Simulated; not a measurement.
Program: an electronic-structure code.

The input (input.yaml):

```yaml
crystal:
  periodic: [false, false, false]
  atoms:
    - { symbol: C, position_ang: [-1.333943, -0.748476, 0.836425] }
    - { symbol: B, position_ang: [0.19692, -0.553371, 0.524909] }
    - { symbol: O, position_ang: [1.09793, -0.916804, 1.48577] }
    - { symbol: Si, position_ang: [0.837442, 0.285876, -1.233803] }
    - { symbol: Se, position_ang: [0.733134, 2.59698, -0.991138] }
    - { symbol: H, position_ang: [-1.916795, 0.175466, 0.63325] }
    - { symbol: H, position_ang: [-1.52077, -1.066532, 1.881995] }
    - { symbol: H, position_ang: [-1.758176, -1.519014, 0.154648] }
    - { symbol: H, position_ang: [2.025758, -0.772097, 1.223573] }
    - { symbol: H, position_ang: [0.083742, -0.160645, -2.463263] }
    - { symbol: H, position_ang: [2.310104, 0.063932, -1.492145] }
    - { symbol: H, position_ang: [-0.678445, 2.559485, -0.52642] }
magnetization:
  spin_polarized: true
  initial_magnetization: 1
basis:
  gaussian: { orbitals: def2-SVP }
hamiltonian:
  xc: pbe
neb:
  order_check: false
  images: 5
  f_tol: 0.03
  max_iterations: 8
  final_atoms:
    - { symbol: C, position_ang: [-1.898121, -2.27587766, 1.77468532] }
    - { symbol: B, position_ang: [-1.03155782, -1.28553734, 0.98258707] }
    - { symbol: O, position_ang: [-0.34373707, -0.49952697, 0.35370846] }
    - { symbol: Si, position_ang: [1.42511495, 1.44093233, -1.20712025] }
    - { symbol: Se, position_ang: [2.89363843, 2.79207982, -2.38327814] }
    - { symbol: H, position_ang: [-1.63434623, -2.2482543, 2.85086976] }
    - { symbol: H, position_ang: [-1.74596203, -3.3090565, 1.40308928] }
    - { symbol: H, position_ang: [-2.97191404, -2.02111067, 1.67113006] }
    - { symbol: H, position_ang: [1.03426536, 2.09533854, 0.08571498] }
    - { symbol: H, position_ang: [0.20546472, 1.15232139, -2.03284635] }
    - { symbol: H, position_ang: [2.22810448, 0.19839878, -0.96848969] }
    - { symbol: H, position_ang: [1.91595125, 3.90509257, -2.49624949] }
  initial_path:
    images:
      - { positions_ang: [[-1.333943, -0.748476, 0.836425], [0.19692, -0.553371, 0.524909], [1.09793, -0.916804, 1.48577], [0.837442, 0.285876, -1.233803], [0.733134, 2.59698, -0.991138], [-1.916795, 0.175466, 0.63325], [-1.52077, -1.066532, 1.881995], [-1.758176, -1.519014, 0.154648], [2.025758, -0.772097, 1.223573], [0.083742, -0.160645, -2.463263], [2.310104, 0.063932, -1.492145], [-0.678445, 2.559485, -0.52642]] }
      - { positions_ang: [[-1.26911754, -0.71932569, 0.85369702], [0.24103578, -0.5974654, 0.48905724], [1.15496091, -1.08500711, 1.39281722], [0.88745021, 0.25944229, -1.22804932], [0.67399759, 2.54396646, -1.01107102], [-1.69287907, 0.07947184, 1.04706722], [-1.53727423, -1.25788714, 1.5711591], [-1.75412724, -1.01684194, 0.1516741], [1.71185455, -0.51610265, 1.29936303], [0.10757283, -0.21772443, -2.41892296], [2.31928274, 0.02593328, -1.46008078], [-0.76585553, 2.4463405, -0.65290984]] }
      - { positions_ang: [[-1.20429208, -0.69017537, 0.87096904], [0.28515156, -0.6415598, 0.45320548], [1.21199182, -1.25321022, 1.29986443], [0.93745842, 0.23300858, -1.22229564], [0.61486118, 2.49095293, -1.03100403], [-1.46896314, -0.01652233, 1.46088444], [-1.55377845, -1.44924229, 1.26032319], [-1.75007849, -0.51466988, 0.1487002], [1.3979511, -0.26010831, 1.37515305], [0.13140366, -0.27480387, -2.37458292], [2.32846148, -0.01206544, -1.42801657], [-0.85326605, 2.33319599, -0.77939968]] }
      - { positions_ang: [[-1.13946662, -0.66102506, 0.88824105], [0.32926735, -0.6856542, 0.41735373], [1.26902273, -1.42141334, 1.20691165], [0.98746662, 0.20657487, -1.21654196], [0.55572477, 2.43793939, -1.05093705], [-1.24504721, -0.11251649, 1.87470167], [-1.57028268, -1.64059743, 0.94948729], [-1.74602973, -0.01249781, 0.1457263], [1.08404764, -0.00411396, 1.45094308], [0.15523449, -0.3318833, -2.33024288], [2.33764022, -0.05006416, -1.39595235], [-0.94067658, 2.22005149, -0.90588952]] }
      - { positions_ang: [[-1.39235142, -1.19930926, 1.18372248], [-0.12434104, -0.88561524, 0.60576484], [0.73143613, -1.11411788, 0.92251058], [1.1333494, 0.61802736, -1.21340139], [1.33502932, 2.5559862, -1.49505075], [-1.37481355, -0.82442909, 2.20009103], [-1.62884246, -2.19675046, 1.10068795], [-2.15465784, -0.68203543, 0.65419422], [1.06745355, 0.69570354, 0.99586705], [0.1719779, 0.1628516, -2.2311107], [2.30112831, 0.03275682, -1.2534648], [0.0115327, 2.78173185, -1.43600951]] }
      - { positions_ang: [[-1.64523621, -1.73759346, 1.4792039], [-0.57794943, -1.08557629, 0.79417595], [0.19384953, -0.80682242, 0.63810952], [1.27923218, 1.02947984, -1.21026082], [2.11433388, 2.67403301, -1.93916444], [-1.50457989, -1.5363417, 2.52548039], [-1.68740224, -2.75290348, 1.25188862], [-2.56328594, -1.35157305, 1.16266214], [1.05085945, 1.39552104, 0.54079101], [0.18872131, 0.65758649, -2.13197853], [2.26461639, 0.1155778, -1.11097724], [0.96374197, 3.34341221, -1.9661295]] }
      - { positions_ang: [[-1.898121, -2.27587766, 1.77468532], [-1.03155782, -1.28553734, 0.98258707], [-0.34373707, -0.49952697, 0.35370846], [1.42511495, 1.44093233, -1.20712025], [2.89363843, 2.79207982, -2.38327814], [-1.63434623, -2.2482543, 2.85086976], [-1.74596203, -3.3090565, 1.40308928], [-2.97191404, -2.02111067, 1.67113006], [1.03426536, 2.09533854, 0.08571498], [0.20546472, 1.15232139, -2.03284635], [2.22810448, 0.19839878, -0.96848969], [1.91595125, 3.90509257, -2.49624949]] }
```

Run as:

```bash
$ dft run input.yaml --threads 2 --pin off --max-ram 3072MiB --backend cpu --events-out ev --progress --plain --runs-dir out
```

Task: What happens when this is run?

Result: The program refused the input.

```
Error: a molecule whose nuclei and cores have a total charge of 74 cannot have a net charge of 0 together with 1 unpaired electrons
```

Timing: the PBE/def2-SVP path search behind this (12 atoms in its input) lasted 0.03 s of wall time on 2 threads of Intel Xeon Platinum 8375C (Ice Lake), with a peak memory of 0.051 GiB. The host was shared, and the program was a development build.
